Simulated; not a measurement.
Spin states of Ga(Me)(NH2) ([CH3][Ga][NH2]). Each multiplicity (2, 4) was relaxed separately from this start (or a copy with other small noise):

```xyz
8

Ga     0.4886     0.3279     1.0380
C     -0.2967     1.2515    -0.7697
H     -1.1944     1.7155    -0.5674
H     -0.3422     0.4807    -1.5308
H      0.4758     2.0288    -1.1255
N      0.4394    -1.5754     0.9276
H     -0.3124    -2.0210     0.4375
H      0.7417    -2.2080     1.5902
```

Charge 0. Energies are electronic, without zero-point terms. Only these multiplicities were tried. The multiplicity alone is fixed; the spatial state is the one that the search reached.

Question: What spin state does PBE/def2-TZVP (unrestricted) prefer here?

Answer: Doublet < quartet. The doublet lies lowest; the quartet follows 86.2 kcal/mol above it.

| state | ΔE (kcal/mol) | <S²> | point group | bonding | Hessian |
|---|---|---|---|---|---|
| doublet | 0.0 | 0.75 | C1 | same bonds, bent, 117° | minimum |
| quartet | 86.2 | 3.76 | Cs | same bonds, bent, 90° | minimum |

- doublet: distances Ga1–C2 2.018 Å, Ga1–N6 1.852 Å; angles at Ga1 117°.
- quartet: distances Ga1–C2 2.176 Å, Ga1–N6 2.013 Å; angles at Ga1 90°.
